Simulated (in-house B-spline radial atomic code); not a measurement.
Ionisation energies with and without relativity, with size and susceptibility from the Dirac run. Dirac energy differences include first-order Breit, QED and recoil terms. NIST's values go from ground level to ground level; the uncertainty of those that are theory runs from under 0.1 % in few-electron ions to several per cent in heavy many-electron ones. Computed with a radial B-spline atomic code at the basis-set limit: non-relativistic Hartree-Fock and Dirac-Hartree-Fock, averages of the configuration (point nuclei without relativity, finite nuclei with it).

For ions that NIST doesn't list, the configuration is carried over from the isoelectronic series.

| ion | configuration | configuration after | ionisation non-relativistic (eV) | ionisation Dirac Breit and QED (eV) | tabulated value (eV) | tabulated kind | radius at density 0.001 (bohr) | diamagnetic susceptibility (10⁻⁶ cm³/mol) |
| --- | --- | --- | --- | --- | --- | --- | --- | --- |
| H | 1s1 | bare | 13.606 | 13.598 | 13.59844 | tabulated theory | 2.881 | -2.3759 |
| Ca | [Ar] 4s2 | [Ar] 4s1 | 5.120 | 5.140 | 6.113156 | measured | 5.146 | -44.512 |
| Se | [Ar] 3d10 4s2 4p4 | [Ar] 3d10 4s2 4p3 | 9.940 | 9.906 | 9.752368 | measured | 4.283 | -32.466 |
| Rh | [Kr] 4d8 5s1 | [Kr] 4d8 | 5.712 | 6.074 | 7.4589 | measured | 4.429 | -41.476 |
| Sm | [Xe] 4f6 6s2 | [Xe] 4f6 6s1 | 4.451 | 4.682 | 5.643722 | measured | 5.372 | -71.359 |
| Tb | [Xe] 4f9 6s2 | [Xe] 4f9 6s1 | 4.582 | 4.856 | 5.8638 | measured | 5.292 | -67.058 |
| Tm | [Xe] 4f13 6s2 | [Xe] 4f13 6s1 | 4.746 | 5.085 | 6.184402 | measured | 5.191 | -62.026 |
| Ta | [Xe] 4f14 5d3 6s2 | [Xe] 4f14 5d3 6s1 | ? | ? | ? | measured | ? | ? |
| Re | [Xe] 4f14 5d5 6s2 | [Xe] 4f14 5d5 6s1 | ? | ? | ? | measured | ? | ? |
| Ir | [Xe] 4f14 5d7 6s2 | [Xe] 4f14 5d7 6s1 | ? | ? | ? | measured | ? | ? |
| U | [Rn] 5f3 6d1 7s2 | [Rn] 5f3 7s2 | - | 4.511 | 6.19405 | measured | 5.464 | -86.526 |
| Fl | [Rn] 5f14 6d10 7s2 7p2 | [Rn] 5f14 6d10 7s2 7p1 | 5.887 | 6.228 | - | - | 4.819 | -74.59 |
| Ts | [Rn] 5f14 6d10 7s2 7p5 | [Rn] 5f14 6d10 7s2 7p4 | 9.054 | 10.089 | - | - | 4.912 | -78.082 |

Fill in the row of Ta.

ionisation non-relativistic (eV): 5.731; ionisation Dirac Breit and QED (eV): 6.562; tabulated value (eV): 7.549571; radius at density 0.001 (bohr): 4.963; diamagnetic susceptibility (10⁻⁶ cm³/mol): -57.919.

Fill in the row of Re.

ionisation non-relativistic (eV): 6.128; ionisation Dirac Breit and QED (eV): 7.201; tabulated value (eV): 7.83352; radius at density 0.001 (bohr): 4.768; diamagnetic susceptibility (10⁻⁶ cm³/mol): -55.172.

Fill in the row of Ir.

ionisation non-relativistic (eV): 6.445; ionisation Dirac Breit and QED (eV): 7.758; tabulated value (eV): 8.96702; radius at density 0.001 (bohr): 4.597; diamagnetic susceptibility (10⁻⁶ cm³/mol): -52.646.

Timing: 49 timed runs behind this took 0.01 to 3.8 s of wall time each (median 0.22 s), on one thread (processor not recorded).
